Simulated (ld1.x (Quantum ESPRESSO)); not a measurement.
# PBEsol PAW dataset for Mg, scalar-relativistic all-electron reference.

magnesium, PAW, made with ld1.x (Quantum ESPRESSO) 7.5 (PBEsol, scalar-relativistic). Core [Ne], reference 3s1.5 3p0 (charge +0.5). Waves: 3s (bound): rcut 1.70, rcutus 2.05 bohr; 3s channel at 1.7 Ry: rcut 1.70, rcutus 2.05 bohr; 3p (bound, empty): rcut 0.80, rcutus 0.95 bohr; 3p channel at 0.35 Ry: rcut 0.80, rcutus 0.95 bohr; 3d channel at 0.25 Ry: rcut 1.60, rcutus 1.80 bohr; 3d channel at 2.65 Ry: rcut 1.60, rcutus 1.80 bohr. Local part: all-electron potential smoothed inside 0.90 bohr (lloc = -1). Core correction: Bessel-smoothed model core inside 0.70 bohr. Augmentation charge: BESSEL, radius 0.70 bohr.

All-electron outer shells of the reference configuration (PBEsol, scalar-relativistic, ld1.x):

| shell | level (eV) | outermost node (bohr) | outermost maximum (bohr) |
| --- | --- | --- | --- |
| 3s | -7.88 | 0.90 | 2.47 |
| 3p | -4.02 | 0.95 | 3.17 |

(1) Does this generation succeed?

## Answers

(1) No. ld1.x (Quantum ESPRESSO) 7.5 stopped with "new_paw_hamiltonian: negative rho": the spherical valence density built from the smooth waves and the augmentation charge turned negative at some radius.

The run behind this lasted 0.12 s of wall time on one thread (processor not recorded).
